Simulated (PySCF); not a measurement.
Cl2O2W, charge +2, triplet, geometry from GFN2-xTB of the parent state (such geometries of metal compounds can be far from the true shape) (the multiplicity is a formal guess) (core potentials on W); DF-BLYP/def2-SVP (PySCF).

Input for PySCF:
```python
from pyscf import gto, scf, dft

mol = gto.M(
    atom='''
W     0.20214214   -0.04016039    0.06643374
O     1.45911084   -0.60086055   -0.92435281
O     0.76262285    0.15945983    1.65452256
Cl   -0.51668921    1.83426238   -0.68033334
Cl   -1.40874539   -1.45172859    0.04754189
''',
    basis='def2-svp',
    ecp={'W': 'def2-svp'},
    charge=2,
    spin=2,
    verbose=4,
)

mf = dft.ROKS(mol)
mf.xc = 'blyp'
mf = mf.density_fit(auxbasis='def2-universal-jkfit')
mf.kernel()
mf.analyze()
```

It wrote (shortened):

```
PySCF version 2.14.0

[INPUT] verbose = 4
[INPUT] num. atoms = 5
[INPUT] num. electrons = 62
[INPUT] charge = 2
[INPUT] spin (= nelec alpha-beta = 2S) = 2
[INPUT] symmetry False subgroup None
[INPUT] Mole.unit = angstrom
[INPUT] Symbol           X                Y                Z      unit          X                Y                Z       unit  Magmom
[...]
nuclear repulsion = 335.13549326052
number of shells = 40
number of NR pGTOs = 177
number of NR cGTOs = 96
basis = def2-svp
ecp = {'W': 'def2-svp'}

******** <class 'pyscf.df.df_jk.DFROKS'> ********
method = DFROKS
initial guess = minao
damping factor = 0
level_shift factor = 0
DIIS = <class 'pyscf.scf.diis.CDIIS'>
diis_start_cycle = 1
diis_space = 8
diis_damp = 0
SCF conv_tol = 1e-09
SCF conv_tol_grad = None
SCF max_cycles = 50
direct_scf = False
num. doubly occ = 30  num. singly occ = 2
XC library pyscf.dft.libxc version 7.1.2
    S. Lehtola, C. Steigemann, M. J. T. Oliveira, and M. A. L. Marques,  SoftwareX 7, 1–5 (2018)
XC functionals = blyp
    A. D. Becke,  Phys. Rev. A 38, 3098 (1988)
    C. Lee, W. Yang, and R. G. Parr,  Phys. Rev. B 37, 785 (1988)
    B. Miehlich, A. Savin, H. Stoll, and H. Preuss,  Chem. Phys. Lett. 157, 200 (1989)
radial grids:
    Treutler-Ahlrichs [JCP 102, 346 (1995); DOI:10.1063/1.469408] (M4) radial grids

becke partition: Becke, JCP 88, 2547 (1988); DOI:10.1063/1.454033
pruning grids: <function nwchem_prune>
grids dens level: 3
symmetrized grids: False
atomic radii adjust function: <function treutler_atomic_radii_adjust>
small_rho_cutoff = 0
Set gradient conv threshold to 3.16228e-05
tot grids = 90232
init E= -1125.58089530206
[...]
cycle= 1 E= -1135.79787711335  delta_E= -10.2  |g|= 1.81  |ddm|= 5.16
[...]
cycle= 2 E= -1119.8498516773  delta_E= 15.9  |g|= 5.95  |ddm|= 5.11
[...]
cycle= 3 E= -1136.44637969831  delta_E= -16.6  |g|= 0.777  |ddm|= 4.76

WARN: HOMO -0.649266977656532 >= LUMO -0.729120212960421

cycle= 4 E= -1133.65416969069  delta_E= 2.79  |g|= 2.98  |ddm|= 2.57
[...]
cycle= 5 E= -1136.30716301297  delta_E= -2.65  |g|= 1.03  |ddm|= 2.02
[...]
cycle= 6 E= -1136.52560298772  delta_E= -0.218  |g|= 0.641  |ddm|= 1.07

WARN: HOMO -0.58885142097895 >= LUMO -0.776990386517548

cycle= 7 E= -1136.35632843084  delta_E= 0.169  |g|= 0.556  |ddm|=    2
[...]
cycle= 8 E= -1136.44554514961  delta_E= -0.0892  |g|= 0.771  |ddm|= 1.74
[...]
cycle= 9 E= -1136.32676721879  delta_E= 0.119  |g|= 0.868  |ddm|= 1.06
[...]
cycle= 10 E= -1136.58897871562  delta_E= -0.262  |g|= 0.472  |ddm|= 1.09
[...]
cycle= 11 E= -1136.5526327835  delta_E= 0.0363  |g|= 0.609  |ddm|= 0.696
[...]
cycle= 12 E= -1136.54672219307  delta_E= 0.00591  |g|= 0.593  |ddm|= 1.07
[...]
cycle= 13 E= -1136.50818443625  delta_E= 0.0385  |g|= 0.675  |ddm|= 0.849
[...]
cycle= 14 E= -1136.5110669338  delta_E= -0.00288  |g|= 0.666  |ddm|= 0.477
[...]
cycle= 15 E= -1136.52481529622  delta_E= -0.0137  |g|= 0.649  |ddm|= 0.164

WARN: HOMO -0.596700272267248 >= LUMO -0.7358654441914

cycle= 16 E= -1135.7175036382  delta_E= 0.807  |g|= 1.66  |ddm|= 1.91
[...]
cycle= 17 E= -1136.60724553118  delta_E= -0.89  |g|= 0.429  |ddm|= 1.56
[...]
cycle= 18 E= -1136.58731578397  delta_E= 0.0199  |g|= 0.466  |ddm|= 1.06
[...]
cycle= 19 E= -1136.60332977208  delta_E= -0.016  |g|= 0.375  |ddm|= 0.964
[...]
cycle= 20 E= -1136.61359946158  delta_E= -0.0103  |g|= 0.359  |ddm|= 1.05
[...]
cycle= 21 E= -1136.65868398353  delta_E= -0.0451  |g|= 0.136  |ddm|= 1.02
[...]
cycle= 22 E= -1136.66002020701  delta_E= -0.00134  |g|= 0.112  |ddm|= 1.05
[...]
cycle= 23 E= -1136.58717960835  delta_E= 0.0728  |g|= 0.445  |ddm|=    1
[...]
cycle= 24 E= -1136.62872313134  delta_E= -0.0415  |g|= 0.297  |ddm|= 0.284
[...]
cycle= 25 E= -1136.63163578655  delta_E= -0.00291  |g|= 0.296  |ddm|= 0.0698
[...]
cycle= 26 E= -1136.60189603124  delta_E= 0.0297  |g|= 0.403  |ddm|= 0.221
[...]
cycle= 27 E= -1136.65416200971  delta_E= -0.0523  |g|= 0.165  |ddm|= 0.556
[...]
cycle= 28 E= -1136.59102817728  delta_E= 0.0631  |g|= 0.432  |ddm|= 0.996
[...]
cycle= 29 E= -1136.62304822417  delta_E= -0.032  |g|= 0.289  |ddm|= 1.02
[...]
cycle= 30 E= -1136.6591291048  delta_E= -0.0361  |g|= 0.135  |ddm|= 1.06
[...]
cycle= 31 E= -1136.64027113978  delta_E= 0.0189  |g|= 0.222  |ddm|= 1.05
[...]
cycle= 32 E= -1136.66360258607  delta_E= -0.0233  |g|= 0.0706  |ddm|= 1.05
[...]
cycle= 33 E= -1136.65933480142  delta_E= 0.00427  |g|= 0.0879  |ddm|= 1.04
[...]
cycle= 34 E= -1136.66108918274  delta_E= -0.00175  |g|= 0.107  |ddm|= 0.693
[...]
cycle= 35 E= -1136.66304795434  delta_E= -0.00196  |g|= 0.0344  |ddm|= 0.594
[...]
cycle= 36 E= -1136.6502164353  delta_E= 0.0128  |g|= 0.181  |ddm|= 0.915
[...]
cycle= 37 E= -1136.66304154995  delta_E= -0.0128  |g|= 0.0369  |ddm|= 0.271
[...]
cycle= 38 E= -1136.66230258339  delta_E= 0.000739  |g|= 0.0827  |ddm|= 0.587
[...]
cycle= 39 E= -1136.66217413216  delta_E= 0.000128  |g|= 0.0813  |ddm|= 0.421
[...]
cycle= 40 E= -1136.66026485811  delta_E= 0.00191  |g|= 0.105  |ddm|= 0.599
[...]
cycle= 41 E= -1136.65937008103  delta_E= 0.000895  |g|= 0.104  |ddm|= 1.04
[...]
cycle= 42 E= -1136.65669888107  delta_E= 0.00267  |g|= 0.131  |ddm|= 0.687
[...]
cycle= 43 E= -1136.66422018397  delta_E= -0.00752  |g|= 0.0507  |ddm|= 0.392
[...]
cycle= 44 E= -1136.60733206601  delta_E= 0.0569  |g|= 0.388  |ddm|= 0.996
[...]
cycle= 45 E= -1136.57773712925  delta_E= 0.0296  |g|= 0.474  |ddm|= 0.637
[...]
cycle= 46 E= -1136.59500426514  delta_E= -0.0173  |g|= 0.42  |ddm|= 0.435
[...]
cycle= 47 E= -1136.59238106784  delta_E= 0.00262  |g|= 0.431  |ddm|= 0.88
[...]
cycle= 48 E= -1136.63362454692  delta_E= -0.0412  |g|= 0.271  |ddm|= 0.931
[...]
cycle= 49 E= -1136.53983372301  delta_E= 0.0938  |g|= 0.577  |ddm|= 1.02
[...]
cycle= 50 E= -1136.57894293164  delta_E= -0.0391  |g|= 0.449  |ddm|= 1.04
SCF not converged.
SCF energy = -1136.57894293164
**** SCF Summaries ****
Total Energy =                       -1136.578942931641677
Nuclear Repulsion Energy =             335.135493260519695
One-electron Energy =                -2225.918391429301664
Two-electron Energy =                  754.203955237140235
Two-electron Coulomb Energy =          834.833786267167966
DFT Exchange-Correlation Energy =      -80.629831030027788
HOMO-LUMO gap [eV] =                     4.785584027635657
**** MO energy ****
                Roothaan           | alpha              | beta
[...]
WARN: System has nonzero charge 2; the dipole moment is origin-dependent.
Location of origin: [0. 0. 0.]

Dipole moment(X, Y, Z, Debye): -7.32694,  4.55346, -2.91130
```

The run did not converge; its last values are not results.
